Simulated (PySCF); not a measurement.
Isomers of C3H7FO2Si2, mass 149.997 u with the commonest isotopes. The calculation used wB97X-D/def2-SVPD in PySCF (dipole) on a GFN2-xTB geometry, gas phase. One conformer each, none proved a minimum here; rigid rotors.

Question: Order these by radius of gyration √(Σ m r²/M), largest first.
A. `[CH3:1][O:2][Si@@H:3]1[CH:4]=[C:5]([F:6])[SiH2:7][O:8]1` with C1–O2–Si3–C4 173°
B. `[CH2:1]=[CH:2][C@@H:3]1[O:4][Si@H:5]([F:6])[O:7][SiH2:8]1` with C1–C2–C3–O4 16°
C. `[F:1][C:2]1=[CH:3][C@@H:4]([O:5][SiH3:6])[O:7][SiH2:8]1` with C3–C4–O5–Si6 85°

Answer: A (2.143 Å), C (2.069 Å), B (1.932 Å).

Question: Order these by rotational constant A, largest first.
A. `[CH2:1]=[CH:2][C@@H:3]1[O:4][Si@H:5]([F:6])[O:7][SiH2:8]1` with C1–C2–C3–O4 16°
B. `[CH3:1][O:2][Si@@H:3]1[CH:4]=[C:5]([F:6])[SiH2:7][O:8]1` with C1–O2–Si3–C4 173°
C. `[F:1][C:2]1=[CH:3][C@@H:4]([O:5][SiH3:6])[O:7][SiH2:8]1` with C3–C4–O5–Si6 85°

Answer: B (2854 MHz), C (2373 MHz), A (1965 MHz).

Question: Order these by rotational constant C, smallest first.
A. `[CH2:1]=[CH:2][C@@H:3]1[O:4][Si@H:5]([F:6])[O:7][SiH2:8]1` with C1–C2–C3–O4 16°
B. `[CH3:1][O:2][Si@@H:3]1[CH:4]=[C:5]([F:6])[SiH2:7][O:8]1` with C1–O2–Si3–C4 173°
C. `[F:1][C:2]1=[CH:3][C@@H:4]([O:5][SiH3:6])[O:7][SiH2:8]1` with C3–C4–O5–Si6 85°

Answer: B (770.6 MHz), C (893.4 MHz), A (1002 MHz).

```json
{"SMILES": "C=C[C@@H]1O[Si@H](F)O[SiH2]1", "point group": "C1", "Ia (u·Å²)": "257.14", "Ib (u·Å²)": "357.89", "Ic (u·Å²)": "504.34", "κ": "-0.15", "μa (D)": "1.59", "μb (D)": "1.73", "μc (D)": "0.94"}
{"SMILES": "CO[Si@@H]1C=C(F)[SiH2]O1", "point group": "C1", "Ia (u·Å²)": "177.07", "Ib (u·Å²)": "545.06", "Ic (u·Å²)": "655.79", "κ": "-0.85", "μa (D)": "1.65", "μb (D)": "0.60", "μc (D)": "0.23"}
{"SMILES": "FC1=C[C@@H](O[SiH3])O[SiH2]1", "point group": "C1", "Ia (u·Å²)": "213.01", "Ib (u·Å²)": "505.48", "Ic (u·Å²)": "565.71", "κ": "-0.86", "μa (D)": "0.35", "μb (D)": "0.52", "μc (D)": "0.17"}
```

Timing: 3 timed runs behind this (TDDFT wB97X-D/def2-SVPD; inputs of 15 atoms) took 63 to 80 s of wall time each, on one thread of Arm Neoverse V1. The hosts were shared with other jobs, which can slow a run.
